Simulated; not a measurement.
System: hydrogen fluoride with 1 H2O, sum formula H₃OF, net charge 0, singlet state. SMILES: F.O
Coordinates optimised at B3LYP-D3(BJ)/def2-TZVP:
```xyz
5

F      0.4907     0.3324    -1.2712
H      0.0969     0.1289    -0.4371
O     -0.5016    -0.2696     1.0929
H     -0.3958    -1.1993     1.3235
H     -0.1045     0.2356     1.8112
```
Charge 0, spin multiplicity 1.

Wanted: vertical triplet-singlet gap (E(triplet) - E(singlet); each state is the SCF solution reached for its spin), in kcal/mol. Correlated levels leave the core frozen unless marked. Open shells are spin-unrestricted. Spin-orbit coupling is left out. Non-relativistic. CBS(X,Y): correlation extrapolated as X^-3; Hartree-Fock from the larger set. [CCSD(T)-MP2]/basis is that difference in the basis named.

RI-MP2/CBS(aug-cc-pVTZ,aug-cc-pVQZ)+[CCSD(T)-MP2]/aug-cc-pVTZ gives 185.3 kcal/mol.

### Question
Another calculation gave 172.7 kcal/mol. Which level was it?
A) B2PLYP/def2-TZVPD
B) B3LYP/def2-TZVPD
C) PBE/def2-TZVPD
D) wB97X-V/def2-TZVPD

### Answer
C, PBE/def2-TZVPD. The others give 185.7 (wB97X-V), 178.2 (B3LYP), 182.3 (B2PLYP) kcal/mol.
